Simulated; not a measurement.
A set of 12 reactions (ligand exchange), with CCSD(T)/CBS values in kJ/mol:

| reaction | ΔE |
| --- | --- |
| `BB(F)BF` + `C[NH][GeH3]` → `B[N](C)[GeH3]` + `FBBF` | -182.7 |
| `OC1N[B]1[GeH3]` + `[SiH3][SeH]` → `[SiH3][Se][GeH3]` + `OC1BN1` | -52.4 |
| `[F][Al]([F])[Zn][O][SiH3]` + `N=C=O` → `O=C=[N][Al]([F])[F]` + `[SiH3][O][ZnH]` | -84.4 |
| `OB[CH2][AlH2]` + `N=C(N)O` → `N=C(O)[NH][AlH2]` + `CBO` | -92.6 |
| `[SiH3][CH2][GaH][Cl]` + `[CH3][Al]([OH])[SiH3]` → `[CH3][Al]([SiH3])[O][SiH3]` + `[CH3][GaH][Cl]` | -99.5 |
| `[SiH3][SiH2][SeH]` + H₂Se → `[SiH3][SeH]` + `[SiH3][SeH]` | -55.2 |
| `C[CH](F)[AlH2]` + `NCS` → `[AlH2][NH]CS` + `CCF` | -143.1 |
| `F[Si]([SiH3])(Cl)Cl` + `[OH][GeH2][O][SiH3]` → `[SiH3][O][GeH2][O][SiH3]` + `F[SiH](Cl)Cl` | -102.6 |
| `Cl[SiH2]B1CN1` + `BNC` → `BN(C)[SiH2]Cl` + `B1CN1` | -53.1 |
| `O=[CH][GeH2][SiH3]` + `O[Si](O)(O)F` → `O[Si](O)(F)O[SiH3]` + `O=[CH][GeH3]` | -83.4 |
| `N[SiH](F)/N=C/O` + `[NH2][GeH2][OH]` → `[NH2][GeH2][O][SiH](N)F` + `N=CO` | -77.9 |
| `C=C[SiH2]N[SiH3]` + `NBO` → `NBO[SiH3]` + `C=C[SiH2]N` | -31.2 |

Isolated molecules relaxed with PBE0-D4/def2-TZVP; ΔE leaves out vibrations. CCSD(T)/CBS adds triple-zeta CCSD(T) − MP2 to the extrapolated MP2 energy (def2 sets, frozen cores). This one scheme is used for every species. DFT in def2-TZVPP. B3LYP here is the variant with VWN-RPA as its local correlation; programs differ in this. For Ga, Ge, Se outer-core shells are correlated without core-valence functions, which leaves a few kJ/mol of doubt a bond. Scalar relativity is left out up to krypton. One conformer a species, not always the lowest.

Q: Give the mean, mean absolute and largest difference (level minus CCSD(T)/CBS, kJ/mol) for: PBE-D4, ωB97X-V, B2PLYP, PBE, r2SCAN, PBE0, B3LYP, SCS-MP2/def2-TZVPP, CCSD/def2-TZVPP, CCSD(T)/def2-TZVPP, HF/def2-QZVPP, SCS-MP2/def2-QZVPP, MP2/CBS(def2), CCSD/CBS(def2). (Best estimate.)

A: Computed: 
| level | mean | mean absolute | largest |
| --- | --- | --- | --- |
| PBE-D4 | 12.9 | 12.9 | 30.2 |
| ωB97X-V | 1.4 | 2.6 | 7.3 |
| B2PLYP | -1.9 | 2.9 | -7.4 |
| PBE | 14.0 | 14.0 | 30.2 |
| r2SCAN | 3.0 | 4.3 | 9.6 |
| PBE0 | 8.9 | 8.9 | 19.4 |
| B3LYP | 1.6 | 4.1 | 10.7 |
| SCS-MP2/def2-TZVPP | -6.5 | 6.5 | -14.4 |
| CCSD/def2-TZVPP | -2.5 | 3.3 | -10.3 |
| CCSD(T)/def2-TZVPP | -1.1 | 2.4 | -7.2 |
| HF/def2-QZVPP | -13.2 | 15.0 | -32.5 |
| SCS-MP2/def2-QZVPP | -6.1 | 6.1 | -12.3 |
| MP2/CBS(def2) | -4.1 | 4.8 | -8.5 |
| CCSD/CBS(def2) | -1.4 | 2.0 | -4.0 |

The largest T1 diagnostic in the set is 0.018, for `N=C=O` (customary mark 0.02).

CCSD(T)/CBS is a level of theory with its own doubt, and the functionals carry their triple-zeta basis error, so these figures describe this set and don't rank the functionals.

Wall times of runs on species here (3 to 14 atoms): PBE-D4/def2-TZVPP single point (46 runs), 0.8 to 6 s each on 2 to 8 threads, plus one NVIDIA H100 GPU for 2 of the runs; wB97X-V/def2-TZVPP single point (46 runs), 1.3 to 18 s each on 2 to 8 threads, plus one NVIDIA H100 GPU for 2 of the runs; PBE0-D4/def2-TZVP relaxation (46 runs), 3.7 s to 3.8 min each on 2 to 8 threads, plus one NVIDIA H100 GPU for 3 of the runs; PBE0-D4/def2-TZVP vibrational analysis (40 runs), 4.5 s to 5.3 min each on 2 to 8 threads, plus one NVIDIA H100 GPU for 2 of the runs. They ran on various AMD EPYC, Arm Neoverse and Intel Xeon processors (where recorded). Some hosts and some GPUs were shared, and the program was a development build.
